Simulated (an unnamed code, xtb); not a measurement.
# Ranking isomers of C3H5Br2FSi

3 gas-phase structures of C3H5Br2FSi, from a drawn sample of its isomers (lower ones may exist). Each was relaxed with GFN2-xTB; where two conformers were screened, the lower at r2SCAN-D4/def2-SVP is listed:

A. `F[Si](Br)(Br)C1CC1`, a singlet
B. `C=C(C)[Si](F)(Br)Br`, a singlet
C. `C=CC[Si](F)(Br)Br`, a singlet

Q: Which do you expect lowest at r2SCAN-D4/def2-SVP, and how would the others follow?

A: Calculated order at r2SCAN-D4/def2-SVP: B (0.0), C (1.6), A (2.4) kcal/mol. Less than 1 kcal/mol parts C and A, so the order within that pair means little.

Energies above the lowest of each column, in kcal/mol; the last columns are at PBE-D3(BJ)/def2-SVP geometries:

| structure | GFN2-xTB | HF/STO-3G | r2SCAN-D4/def2-SVP | PBE-D3(BJ)/def2-SVP | CCSD(T)/def2-SVP + ΔMP2/def2-TZVPP |
| --- | --- | --- | --- | --- | --- |
| B | 3.9 | 4.5 | 0.0 | 0.0 | 0.0 |
| C | 6.2 | 6.5 | 1.6 | 1.3 | 0.6 |
| A | 0.0 | 0.0 | 2.4 | 2.9 | 5.6 |

CCSD(T)/def2-SVP + ΔMP2/def2-TZVPP puts B lowest, with C within 1 kcal/mol; GFN2-xTB picks A, HF/STO-3G picks A. Flexible structures stand in one conformer each, not always the lowest. ΔMP2 is the change of the MP2 energy from the smaller to the larger basis.

Programs: unnamed code, xtb 6.7.1.

Wall times with 12 atoms in the input: unnamed code (15 runs), 0.4 to 80 s each. They ran on 4 threads of Arm Neoverse V1. Each time covers all that its run computed. The hosts were shared with other jobs. The unnamed code was a development build.
